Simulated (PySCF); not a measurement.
yttrium atom (Y), doublet (core potentials on Y).

PySCF was given this input:
```python
from pyscf import gto, scf, dft

mol = gto.M(
    atom='''
Y     0.00000000    0.00000000    0.00000000
''',
    basis='def2-svpd',
    ecp={'Y': 'def2-svpd'},
    spin=1,
    verbose=4,
)

mf = dft.UKS(mol)
mf.xc = 'b3lyp5'
mf.kernel()
```

**Question.** What does this run give for the energy of the highest occupied alpha orbital and for <S^2>?

**Answer.** 
```
Quantity                 Result
----------  ---------------
alpha HOMO  -0.130 hartree
<S^2>                 0.751
```

These values belong to the state on which the SCF converged, at -38.18855 hartree. It isn't the lowest: the SCF passed through -38.18873 hartree on the way.
